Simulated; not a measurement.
All-electron atom: Bh X in [Rn] 5f12.

All-electron calculation, scalar-relativistic Kohn-Sham, SCAN, spin-polarised, spherical densities, finite nucleus; open shells are filled with parallel spins first (spin-orbit coupling, left out, can overturn this in heavy ions); meta-GGA in the generalised Kohn-Sham scheme; Fermi nuclear charge, rms radius 5.97 fm (estimated from 0.836 A^(1/3) + 0.57 fm). Program: a radial shooting solver on a logarithmic mesh with Libxc functionals.

Energy parts (hartree):
| part | energy |
|---|---|
| total | -41465.1511 |
| kinetic | 52896.8361 |
| electron-nucleus | -108228.7742 |
| Hartree | 14487.7833 |
| exchange-correlation | -620.9964 |

Orbitals (lengths in bohr, moments of r in powers of bohr):
orbital  occ.  eigenvalue (hartree)       <r^4>      <r>
1s down     1             -6253.650   8.311e-08  0.01069
1s up       1             -6253.650   8.311e-08  0.01069
2s up       1             -1250.771  0.00001043  0.04481
2s down     1             -1250.769  0.00001043  0.04481
2p up       3             -970.3365  0.00001161  0.04411
2p down     3             -970.3351  0.00001161  0.04411
3s up       1             -335.1884   0.0003682   0.1164
3s down     1             -335.1752   0.0003682   0.1164
3p up       3             -259.6212   0.0005118   0.1246
3p down     3             -259.6049   0.0005118   0.1246
3d up       5             -208.9992   0.0004085   0.1146
3d down     5             -208.9836   0.0004085   0.1146
4s up       1             -97.10345    0.006950   0.2488
4s down     1             -97.09191    0.006950   0.2488
4p up       3             -72.54634     0.01071   0.2754
4p down     3             -72.53679     0.01071   0.2754
4d up       5             -53.16891     0.01309   0.2845
4d down     5             -53.15694     0.01308   0.2844
4f up       7             -34.54942     0.01239   0.2719
4f down     7             -34.52988     0.01237   0.2719
5s up       1             -27.70214      0.1052   0.4969
5s down     1             -27.63241      0.1048   0.4963
5p up       3             -19.66780      0.1825   0.5672
5p down     3             -19.57880      0.1822   0.5668
5d up       5             -12.72598      0.3179   0.6419
5d down     5             -12.63650      0.3195   0.6421
6s up       1              -8.30858       1.830    1.018
6s down     1              -8.28290       1.850    1.021
5f up       7              -6.28842      0.8395   0.7852
5f down     5              -6.21584      0.8565   0.7881
6p up       3              -6.12332       3.756    1.220
6p down     3              -6.11183       3.765    1.221

The highest occupied level is 6p down at -166.31 eV. The spin density at the nucleus is -0.5 e/bohr^3 (1s 0.3, 2s -6.5, 3s -24.4, 4s 28.0, 5s -133.2, 6s 135.4). The electron density at the nucleus is 2.566e+07 e/bohr^3 (large components only). Spin moment in Bohr magnetons: 2.

Empty levels of this run are not shown, since the potential may be unsettled where no density lies.

Run time: the run behind this took 0.33 s (wall time) on one thread (processor not recorded).
